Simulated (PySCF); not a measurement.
In(TeMe2)Cl3, C2H6Cl3InTe.
SMILES: `C[Te](C)->[In]([Cl])([Cl])[Cl]`

The closed-shell ground state was solved at several levels (PySCF, density fitting, gas phase). Isolated species at its PBE0-D3(BJ)/def2-SVP geometry, gas phase. Atoms past krypton carry effective core potentials; spin–orbit coupling is left out.

```tsv
level	basis functions	total energy (Eh)	HOMO (eV)	LUMO (eV)	gap (eV)	dipole (D)
PBE0/pcSseg-1 (def2-TZVP on In, def2-TZVP on Te)	236	-1918.1658	-7.99	-2.05	5.94	7.47
wB97X-D/pcSseg-1 (def2-TZVP on In, def2-TZVP on Te)	236	-1918.8128	-9.72	-0.44	9.28	7.59
```

Question: Estimate the row for wB97X-D/def2-SVPD, a basis of 236 functions; the other rows only guide the guess.

Answer: Total energy -1918.3843 Eh, HOMO -9.69 eV, LUMO -0.55 eV, gap 9.14 eV, dipole 7.48 D.

Question: Over all these levels, which gives the widest orbital gap and which the narrowest?

Answer: wB97X-D/pcSseg-1 (def2-TZVP on In, def2-TZVP on Te) (range-separated hybrid) has the widest, 9.28 eV, and PBE0/pcSseg-1 (def2-TZVP on In, def2-TZVP on Te) (global hybrid, 25 % exact exchange) the narrowest, 5.94 eV. The two share the basis. From the narrowest to the widest the HOMO moves by -1.73 eV and the LUMO by +1.61 eV.

Question: How far do the dipole and the HOMO energy spread over the levels?

Answer: The dipole runs from 7.47 to 7.59 D (mean 7.51 D) and the HOMO from -9.72 to -7.99 eV.

wB97X-D is run here without its empirical dispersion term; that term would change no orbital, density or response property at a fixed geometry.

Timing: 3 timed runs behind this (inputs of 13 atoms) took 75 s to 9 min of wall time each, on one thread of Arm Neoverse V1. Of these: TDDFT wB97X-D/def2-SVPD, 9 min. The hosts were shared, so the times are rough.
